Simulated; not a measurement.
The numbers below are computed, except where a source is named.
Species: the nobelium ion No2+. Configuration: [Xe] 4f14 5d10 5f14 6s1 6p6 6f1 (not the ground configuration). Level of theory: Dirac Kohn-Sham, PBEsol, spin-unpolarised, spherical densities, finite nucleus; open shells fill j = l - 1/2 first; Fermi nuclear charge, rms radius 5.9 fm (estimated from 0.836 A^(1/3) + 0.57 fm) (a radial shooting solver on a logarithmic mesh with Libxc functionals).

Radial electron density D(r) = 4 pi r^2 rho(r):

r (bohr),D(r) (e/bohr)
0.002616,108.1
0.003661,137.2
0.005123,160.5
0.007168,169.5
0.01003,160.9
0.01392,147.2
0.01949,153.2
0.02727,185.7
0.03816,201.5
0.05339,173.8
0.07471,174.1
0.1037,201.4
0.1451,153.3
0.2031,139.4
0.2842,140.7
0.3977,69.99
0.5565,55.53
0.7787,42.68
1.081,22.75
1.513,10.50
2.117,2.892
2.962,0.4057
4.145,0.1833
5.8,0.2061
8.052,0.08826
11.27,0.008978
15.77,0.0001401

D(r) has 6 maxima, at r = 0.00711, 0.0361, 0.102, 0.246, 0.561, 5.27 bohr, and minima at 0.0156, 0.0632, 0.179, 0.506, 3.83 bohr, inside which lie 2.15, 10.72, 30.39, 63.74, 99.13 electrons.

Time and hardware: the run behind this took 0.25 s (wall time) on one thread (processor not recorded).
